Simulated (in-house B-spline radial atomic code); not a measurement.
## Ionising Lr IX (Lr8+) with different functionals

Computed with a radial B-spline atomic code at the basis-set limit: scalar-relativistic (spin-free X2C) Hamiltonian, Fermi nucleus of rms radius 5.94651 fm, spin-polarised at highest spin, spherical fractional occupations for the functionals, and exact exchange of hybrids averaged over the configuration. The ionisation energy is the difference of two self-consistent energies, [Rn] 5f9 → [Rn] 5f8, without Breit or QED terms; ε is the level of the shell that loses the electron (its least bound occupied spin orbital). There is no spin-orbit coupling in this Hamiltonian.

```
   method                    rung  ΔSCF (eV)  -ε(5f) (eV)
     PBE0           global hybrid     145.01       137.38
    B3LYP           global hybrid     145.03       136.71
    TPSSh           global hybrid     144.99       135.35
BHandHLYP           global hybrid     144.28       140.05
  r2SCAN0           global hybrid          ?            ?
    B97-1           global hybrid          ?            ?
    HSE06  range-separated hybrid     144.92       136.88
    wB97X  range-separated hybrid     144.92       139.72
CAM-B3LYP  range-separated hybrid     144.94       138.68
  LC-wPBE  range-separated hybrid     145.22       139.82
```

What does B97-1 give?

ΔSCF 145.13 eV, and -ε(5f) = 136.94 eV.

What does r2SCAN0 give?

ΔSCF 144.54 eV, and -ε(5f) = 137.00 eV.

Among the functionals, which spreads more, the ΔSCF values or the orbital energies?

The orbital energies: ΔSCF values span about 0.93 eV and the orbital energies 4.70 eV; here energy differences depend much less on the functional than eigenvalues do.

How do they compare with the NIST value?

NIST lists 143 eV ± 2.2 (tabulated theory, ground level to ground level). Errors run from +1.28 to +2.22 eV; all lie within about twice that uncertainty, so the table can't rank the methods.

Timing: 10 timed runs behind this needed 0.42 to 2.1 s of wall time each (median 0.54 s), on one thread (processor not recorded).
